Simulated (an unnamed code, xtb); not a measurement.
System: C₂N (charge 0, doublet). SMILES: [C][C][N]

Atoms: C1, C2, N3. Bonds: C1-C2, C2-N3.

Optimised bond lengths (Å) and angles (degrees) at several levels: GFN-FF with xtb; GFN2-xTB with xtb; HF/def2-TZVP with the unnamed code; PBE/def2-TZVP with the unnamed code; r2SCAN/def2-TZVP with the unnamed code; B3LYP-D3(BJ)/def2-TZVP with the unnamed code; wB97X-V/def2-TZVP with the unnamed code. The HF and DFT runs are unrestricted. The HF solution, which gives the bent geometry, is heavily spin-contaminated (⟨S²⟩ = 1.30, against 0.75 for a pure doublet); ⟨S²⟩ is 0.91 with r2SCAN and 0.76 to 0.77 with the other functionals.

```csv
coordinate,GFN-FF,GFN2-xTB,HF/def2-TZVP,PBE/def2-TZVP,r2SCAN/def2-TZVP,B3LYP-D3(BJ)/def2-TZVP,wB97X-V/def2-TZVP
C1-C2,1.196,1.337,1.378,1.373,1.366,1.367,1.378
C2-N3,1.251,1.178,1.166,1.195,1.184,1.179,1.173
C1-C2-N3,180.0,180.0,172.9,180.0,179.6,180.0,180.0
```
